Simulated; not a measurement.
The numbers below are computed, except where a source is named.
All-electron atom: Fm VI in [Rn] 5f9 (the NIST ground configuration). Code: a radial shooting solver on a logarithmic mesh with Libxc functionals. Model: scalar-relativistic Kohn-Sham, PBE, spin-polarised, spherical densities, finite nucleus; open shells are filled with parallel spins first (spin-orbit coupling, left out, can overturn this in heavy ions); Fermi nuclear charge, rms radius 5.89 fm (estimated from 0.836 A^(1/3) + 0.57 fm). Some entries of the table are withheld. Estimate them.

orbital  occ.  eigenvalue (hartree)  <r^2> (bohr^2)  r(max) (bohr)
1s down     1             -5241.464       0.0002050       0.006920
1s up       1             -5241.464       0.0002050       0.006920
2s up       1             -1014.907        0.003027        0.04225
2s down     1             -1014.906        0.003027        0.04225
2p up       3             -816.3856        0.002844        0.03708
2p down     3             -816.3846        0.002844        0.03708
3s up       1             -264.7954         0.01943         0.1203
3s down     1             -264.7655         0.01943         0.1203
3p up       3             -210.7172         0.02161         0.1253
3p down     3             -210.6851         0.02161         0.1253
3d up       5             -169.6626         0.01815         0.1029
3d down     5             -169.6372         0.01814         0.1029
4s up       1             -72.45152         0.08806         0.2669
4s down     1             -72.43274         0.08807         0.2669
4p up       3             -54.84262          0.1054         0.2894
4p down     3             -54.82722          0.1054         0.2895
4d up       5             -39.20200          0.1139         0.2919
4d down     5             -39.18457          0.1139         0.2919
4f up       7             -23.39285          0.1077         0.2495
4f down     7             -23.36452          0.1076         0.2496
5s up       1             -18.59674          0.3588         0.5432
5s down     1             -18.50775          0.3576         0.5425
5p up       3             -12.94719          0.4623         0.6082
5p down     3             -12.83459          0.4607         0.6072
5d up       5                   (1)          0.6167         0.6769
5d down     5                   (2)          0.6155         0.6754
6s up       1              -4.52950           1.609            (3)
6s down     1              -4.42557           1.632            (4)
6p up       3              -3.08136           2.369          1.332
6p down     3              -3.00847           2.420          1.342
5f up       7              -2.60962           1.147         0.8067
5f down     2              -2.48528           1.178         0.8059

Answer. 
(1) 5d up eigenvalue (hartree): -7.57256
(2) 5d down eigenvalue (hartree): -7.44426
(3) 6s up r(max) (bohr): 1.119
(4) 6s down r(max) (bohr): 1.123

Timing: the run behind this took 0.43 s (wall time) on one thread (processor not recorded).
